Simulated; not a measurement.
Values are calculated unless marked as measured or tabulated.
Ni IV, 25 electrons, occupied as [Ne] 3s2 3p5 3d7 4p1 (not the ground configuration).

Level of theory: scalar-relativistic Kohn-Sham, SOGGA, spin-polarised, spherical densities, finite nucleus; open shells are filled with parallel spins first; Fermi nuclear charge, rms radius 3.7757 fm (a radial shooting solver on a logarithmic mesh with Libxc functionals).

Energy parts (eV):
| part | energy |
|---|---|
| total | -41188.158 |
| kinetic | 41763.198 |
| electron-nucleus | -97680.137 |
| Hartree | 16367.463 |
| exchange-correlation | -1638.681 |

Orbitals (lengths in bohr, moments of r in powers of bohr):
orbital  occ.  eigenvalue (eV)   <1/r>
1s up       1        -8260.161   28.07
1s down     1        -8259.513   28.07
2s up       1        -1035.213   6.064
2s down     1        -1032.681   6.073
2p up       3        -898.6794   5.955
2p down     3        -896.4235   5.961
3s up       1        -163.4244   1.952
3s down     1        -157.6900   1.941
3p up       3        -123.3983   1.819
3p down     2        -117.7658   1.805
3d up       5         -58.9370   1.527
3d down     2         -53.5869   1.504
4p up       1         -29.2596  0.5696
4p down     0         -26.5728  0.5608

The highest occupied level is 4p up at -29.260 eV. Summed over all electrons, <r^2> = 17.32 bohr^2, which gives a Langevin (diamagnetic) susceptibility term of -13.7 x 10^-6 cm^3/mol. Spin moment in Bohr magnetons: 5. The spin density at the nucleus is -1.238 e/bohr^3 (1s -0.884, 2s -2.167, 3s 1.813). The electron density at the nucleus is 1.974e+04 e/bohr^3 (large components only).

Time and hardware: the calculation behind this took 0.2 s of wall time on one thread (processor not recorded).
